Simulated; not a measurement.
Reactions of `C=[CH][Ga]([F])[F]`.

Gas-phase electronic energies from the program, PBE0-D4/def2-TZVP geometries. CCSD(T)/CBS is the MP2 limit (def2-TZVPP, def2-QZVPP) plus CCSD(T) − MP2 in def2-TZVPP, frozen cores. This one scheme is used for every species, atoms too. DFT in def2-TZVPP. No spin–orbit coupling; open shells (•) take unrestricted orbitals. Spin–orbit coupling would lower the free atoms: a little for C, F; clearly for Ga. For Br, Ga, Ge outer-core shells are correlated without core-valence functions, so the limit isn't a true one: a few kJ/mol of doubt a bond, and 10 to 20 or more in all where bonds break to atoms. Scalar relativity is left out up to krypton. One conformer a species, not always the lowest.

```
                                                                      reaction  CCSD(T)/CBS(def2) (kJ/mol)
      `C=[CH][Ga]([F])[F]` + `B[NH][GeH3]` → `B[N]([GeH3])C=C` + `[F][GaH][F]`                          41
`C=[CH][Ga]([F])[F]` + `C#C[SiH](F)OC` → `C#[C][Ga]([F])[F]` + `C=C[SiH](F)OC`                           ?
                               `C=[CH][Ga]([F])[F]` → 2 C• + 2 F• + Ga• + 3 H•                        3136
                       `C=[CH][Ga]([F])[F]` + HBr → `[F][Ga]([F])[Br]` + `C=C`                           ?
    `C=[CH][Ga]([F])[F]` + `CC[SiH2]Br` → `C[CH2][Ga]([F])[F]` + `C=C[SiH2]Br`                           1
                            `C=[CH][Ga]([F])[F]` + H₂ → `C=[CH][GaH][F]` + H–F                          66
  `C=[CH][Ga]([F])[F]` + `[NH2][GeH2][F]` → `C=C[NH][GeH2][F]` + `[F][GaH][F]`                          48
                     `C=[CH][Ga]([F])[F]` + CH₃SH → `C[S][Ga]([F])[F]` + `C=C`                         -74
```

(1) Fill in the missing values. (Best estimate.)

Largest T1 diagnostic: 0.015, for `[F][GaH][F]`.

Answers

(1) The calculation gave: `C=[CH][Ga]([F])[F]` + `C#C[SiH](F)OC` → `C#[C][Ga]([F])[F]` + `C=C[SiH](F)OC`: +14.0 kJ/mol; `C=[CH][Ga]([F])[F]` + HBr → `[F][Ga]([F])[Br]` + `C=C`: -100.3 kJ/mol.

Wall-clock times of runs on species here (2 to 13 atoms): PBE0-D4/def2-TZVPP single point (20 runs), 0.05 to 9 s each on 2 to 4 threads, plus one NVIDIA H100 GPU for 2 of the runs; PBE0-D4/def2-TZVP vibrational analysis (17 runs), 0.15 s to 3.2 min each on 2 to 4 threads. They ran on various AMD EPYC, Arm Neoverse and Intel Xeon processors (where recorded). Some hosts and some GPUs were shared, so the times are rough. The program was a development build.
